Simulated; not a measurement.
Consider the substitution at a C–C bond: `CC(=O)CC=O` + `C[Si](O)(O)F` → `CO[Si](C)(O)F` + `O=CCC=O`.

Calculated with an electronic-structure code (gas phase, PBE0-D4/def2-TZVP geometries, no zero-point term in ΔE). CBS: MP2 limit from def2 TZ/QZ plus the TZ coupled-cluster correction, frozen cores. This one scheme is used for every species. Functionals use def2-TZVPP. B3LYP here is the variant with VWN-RPA as its local correlation; programs differ in this. Each species was taken in one conformer, which may not be the lowest.

```tsv
level	ΔE (kJ/mol)	difference from CCSD(T)/CBS
PBE-D4	89.7	-2.5
PBE0-D4	92.1	-0.1
B3LYP-D4	84.5	-7.7
ωB97X-V	87.5	-4.7
ωB97M-V	90.4	-1.8
B2PLYP	88.0	-4.2
PBE	89.8	-2.4
r2SCAN	93.3	1.1
PBE0	92.3	0.1
B3LYP	84.6	-7.6
HF/def2-TZVPP	80.7	-11.5
MP2/def2-TZVPP	95.8	3.6
SCS-MP2/def2-QZVPP	90.1	-2.1
HF/CBS(def2)	80.4	-11.8
MP2/CBS(def2)	98.6	6.4
CCSD/CBS(def2)	91.2	-1.0
CCSD(T)/CBS	92.2	0
```

Largest T1 diagnostic among the species: 0.016.

In def2-TZVPP, CCSD(T) changes the Hartree–Fock value by +8.7 kJ/mol (the triples alone add +1.1 kJ/mol) and MP2 changes it by +15.0 kJ/mol.

CCSD(T)/CBS has its own doubt, a few kJ/mol and more with outer-core shells, so smaller differences from it don't rank the levels.

Wall-clock times of runs on species here: PBE0-D4/def2-TZVP vibrational analysis (3 runs), 1.8 to 5.7 min each. They ran on 2 to 4 threads of AMD EPYC 7R13 or Intel Xeon 6975P-C (where recorded), plus one NVIDIA H100 GPU for one of the runs. Some shared hosts and GPUs; development build.
